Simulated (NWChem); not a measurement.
|  | SMILES | formula | geometry optimised at |
|---|---|---|---|
| A | c1occn1 | C3H3NO | PBE0/def2-SVP |
| B | FB(F)B(F)F | B2F4 | PBE0/def2-SVP |
| C | BrC(Br)Cl | CHBr2Cl | PBE0/def2-SVP |
| D | C#C[SiH3] | C2H4Si | PBE0/def2-SVP |

Problem. Rank by dipole moment, lowest first, as NWChem gives it at B3LYP/def2-TZVP. Flexible species stand in one conformer each, which need not be the lowest.

Solution. B (0.00 D), D (0.40 D), C (0.96 D), A (1.58 D)
